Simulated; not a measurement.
Consider the redistribution: `C[O][GeH]([OH])[F]` + `Cl[SiH]1CS1` → `C[O][Ge]([OH])([F])[Cl]` + `C1[SiH2]S1`.

Gas-phase electronic energies from the program, PBE0-D4/def2-TZVP geometries. CCSD(T)/CBS is the MP2 limit (def2-TZVPP, def2-QZVPP) plus CCSD(T) − MP2 in def2-TZVPP, frozen cores. DFT in def2-TZVPP. For Ge outer-core shells are correlated without core-valence functions, which leaves a few kJ/mol of doubt a bond. Scalar relativity is left out up to krypton. One conformer a species, not always the lowest.

| level | ΔE (kcal/mol) |
| --- | --- |
| B2PLYP | 6.2 |
| CCSD/def2-TZVPP | 5.2 |
| MP2/def2-QZVPP | 6.8 |
| MP2/CBS(def2) | 7.4 |

What does CCSD(T)/CBS give? (Best estimate.)

The calculation gave: +6.6 kcal/mol. The listed levels differ from it by -0.4, -1.4, 0.2, 0.8 kcal/mol.

Largest T1 diagnostic among the species: 0.012.

CCSD(T)/CBS has its own doubt, a few kJ/mol and more with outer-core shells, so smaller differences from it don't rank the levels.

Wall times of runs on species here (7 to 10 atoms): PBE0-D4/def2-TZVPP single point (4 runs), 2.8 to 7.5 s each; PBE0-D4/def2-TZVP vibrational analysis (2 runs), 1.8 min each. They ran on 2 threads of various AMD EPYC and Arm Neoverse processors. The hosts were shared with other jobs. The program was a development build.
